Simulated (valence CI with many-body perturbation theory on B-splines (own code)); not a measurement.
Fr⁷¹⁺: calculated level list

Level of theory: valence CI with perturbative core correlation (CI+MBPT): six valence electrons over a frozen Dirac-Fock core [Ne], radial functions for each j: 9 s, 9 p, 8 d, 6 f, 3 g, 1 h, with the one-electron correlation potential Σ1 (screened to all orders), the two-electron term Σ2, the three-electron term Σ3, Breit, model QED; selected single and double excitations, second order for the rest, scaled by the run's own slope (own B-spline code, finite nucleus).

The last digits are not significant, and no measured levels were compared; by estimate large intervals hold to a few tenths of a per cent, small ones and those within an open d or f shell to about a per cent. Among the levels kept, up to 1200 cm⁻¹ of a level comes from second order outside the variational space, and about a tenth of that is noise between levels of different J, which matters for small intervals.

Levels 1 to 45 of 45, with energies above the lowest level, (3s^2 3p1/2^2 3p3/2^2) J=2. "Leading %" is the weight of the configuration and term that name the level; weights of strongly mixed levels are sums over their largest components and can fall short, and the name can then belong to a minority configuration. In the jj column 3d3/2^4 stands for four electrons in 3d with j = 3/2. Lifetimes count E1, E2, E3, M1 and M2 decay at the calculated energies, and are blank where another channel may lead or the interval is too uncertain; long ones can be off by a factor of two.

```csv
No.,Configuration,Term,J,E (eV),Leading %,g,Leading jj,Lifetime
1,3s²3p⁴,³P,2,0.0,67,1.320,3s^2 3p1/2^2 3p3/2^2 (100 %),
2,3s²3p⁴,¹S,0,24.5,65,,3s^2 3p1/2^2 3p3/2^2 (99 %),50.7 ms
3,3s²3p³3d,³D°,2,289.9,32,1.039,3s^2 3p1/2^2 3p3/2 3d3/2 (100 %),69.0 ps
4,3s²3p³3d,³D°,1,301.0,35,1.077,3s^2 3p1/2^2 3p3/2 3d3/2 (99 %),30.6 ps
5,3s²3p³3d,³F°,3,301.1,27,1.066,3s^2 3p1/2^2 3p3/2 3d3/2 (99 %),220 ps
6,3s²3p³3d,³P°,0,301.2,64,,3s^2 3p1/2^2 3p3/2 3d3/2 (100 %),341 ms
7,3s²3p³3d,³F°,4,464.5,51,1.238,3s^2 3p1/2^2 3p3/2 3d5/2 (100 %),38.9 ns
8,3s²3p³3d,³D°,2,474.7,34,1.214,3s^2 3p1/2^2 3p3/2 3d5/2 (99 %),2.54 ps
9,3s²3p³3d,³D°,3,496.5,46,1.207,3s^2 3p1/2^2 3p3/2 3d5/2 (99 %),847 fs
10,3s²3p³3d,³D°,1,511.0,33,1.059,3s^2 3p1/2^2 3p3/2 3d5/2 (99 %),1.32 ps
11,3s²3p²3d²,³F,2,592.4,41,0.759,3s^2 3p1/2^2 3d3/2^2 (100 %),22.3 ps
12,3s²3p²3d²,³P,0,623.6,59,,3s^2 3p1/2^2 3d3/2^2 (99 %),15.9 ps
13,3s²3p⁴,³P,1,770.0,99,1.484,3s^2 3p1/2 3p3/2^3 (99 %),182 ps
14,3s²3p²3d²,³F,3,773.6,33,1.066,3s^2 3p1/2^2 3d3/2 3d5/2 (99 %),1.57 ps
15,3s²3p⁴,¹D,2,781.2,67,1.141,3s^2 3p1/2 3p3/2^3 (99 %),184 ps
16,3s²3p²3d²,³P,2,787.1,23,1.158,3s^2 3p1/2^2 3d3/2 3d5/2 (99 %),1.42 ps
17,3s²3p²3d²,¹G,4,792.4,26,1.044,3s^2 3p1/2^2 3d3/2 3d5/2 (99 %),1.35 ps
18,3s²3p²3d²,³P,1,793.9,38,1.494,3s^2 3p1/2^2 3d3/2 3d5/2 (99 %),1.34 ps
19,3s²3p²3d²,³F,4,965.3,32,1.173,3s^2 3p1/2^2 3d5/2^2 (99 %),811 fs
20,3s²3p²3d²,³P,2,977.3,22,1.194,3s^2 3p1/2^2 3d5/2^2 (99 %),710 fs
21,3s3p⁵,³P°,2,1009.3,85,1.456,3s 3p1/2^2 3p3/2^3 (85 %),306 fs
22,3s²3p²3d²,³P,0,1009.3,62,,3s^2 3p1/2^2 3d5/2^2 (98 %),641 fs
23,3s3p⁵,¹P°,1,1030.8,30,1.181,3s^2 3p1/2 3p3/2^2 3d3/2 (50 %),373 fs
24,3s²3p³3d,³F°,2,1047.4,44,1.025,3s^2 3p1/2 3p3/2^2 3d3/2 (98 %),74.6 ps
25,3s²3p³3d,⁵D°,0,1049.4,55,,3s^2 3p1/2 3p3/2^2 3d3/2 (99 %),34.7 ps
26,3s²3p³3d,³D°,1,1053.0,36,1.015,3s^2 3p1/2 3p3/2^2 3d3/2 (79 %),535 fs
27,3s²3p³3d,³G°,3,1057.0,36,1.054,3s^2 3p1/2 3p3/2^2 3d3/2 (99 %),5.25 ps
28,3s²3p³3d,³G°,4,1065.5,50,1.033,3s^2 3p1/2 3p3/2^2 3d3/2 (100 %),1.10 ns
29,3s²3p³3d,³F°,2,1083.3,67,0.791,3s^2 3p1/2 3p3/2^2 3d3/2 (98 %),1.23 ps
30,3s²3p³3d,³D°,3,1100.3,35,1.154,3s^2 3p1/2 3p3/2^2 3d3/2 (98 %),95.3 fs
31,3s²3p³3d,³D°,2,1111.1,30,1.239,3s^2 3p1/2 3p3/2^2 3d3/2 (89 %),61.9 fs
32,3s²3p³3d,³S°,1,1119.6,30,1.390,3s^2 3p1/2 3p3/2^2 3d3/2 (88 %),60.4 fs
33,3s²3p³3d,³D°,1,1135.0,34,0.956,3s^2 3p1/2 3p3/2^2 3d3/2 (80 %),43.9 fs
34,3s²3p³3d,⁵D°,4,1217.0,53,1.292,3s^2 3p1/2 3p3/2^2 3d5/2 (100 %),252 ps
35,3s²3p³3d,³D°,3,1217.2,53,1.307,3s^2 3p1/2 3p3/2^2 3d5/2 (99 %),76.5 ps
36,3s²3p³3d,³F°,4,1232.2,72,1.168,3s^2 3p1/2 3p3/2^2 3d5/2 (99 %),456 ps
37,3s²3p³3d,³G°,5,1235.6,100,1.181,3s^2 3p1/2 3p3/2^2 3d5/2 (100 %),516 ps
38,3s²3p³3d,³D°,1,1238.0,48,0.859,3s^2 3p1/2 3p3/2^2 3d5/2 (98 %),3.41 ps
39,3s²3p³3d,¹S°,0,1240.7,56,,3s^2 3p1/2 3p3/2^2 3d5/2 (99 %),3.88 ps
40,3s²3p³3d,³D°,2,1259.1,45,1.273,3s^2 3p1/2 3p3/2^2 3d5/2 (99 %),19.4 ps
41,3s²3p³3d,¹F°,3,1267.3,36,1.104,3s^2 3p1/2 3p3/2^2 3d5/2 (99 %),212 ps
42,3s²3p³3d,³D°,2,1271.2,47,1.120,3s^2 3p1/2 3p3/2^2 3d5/2 (98 %),841 fs
43,3s²3p³3d,³S°,1,1274.2,40,1.333,3s^2 3p1/2 3p3/2^2 3d5/2 (97 %),624 fs
44,3s3p⁴3d,⁵D,2,1279.9,32,1.389,3s 3p1/2^2 3p3/2^2 3d3/2 (93 %),821 fs
45,3s²3p³3d,¹F°,3,1281.4,46,1.097,3s^2 3p1/2 3p3/2^2 3d5/2 (98 %),680 fs
```

The ionisation energy to 3s²3p³ ²P°3/2 of the next ion comes out as 8806.2 eV (NIST: 8800 ± 60 eV (theoretical)). All 45 levels together are meant to be complete up to 1281.5 eV.

Cost: the calculation behind this took 6.7 min of wall time on one thread of Intel Xeon at 2.3 GHz. The host was shared with other jobs, which can slow a run.
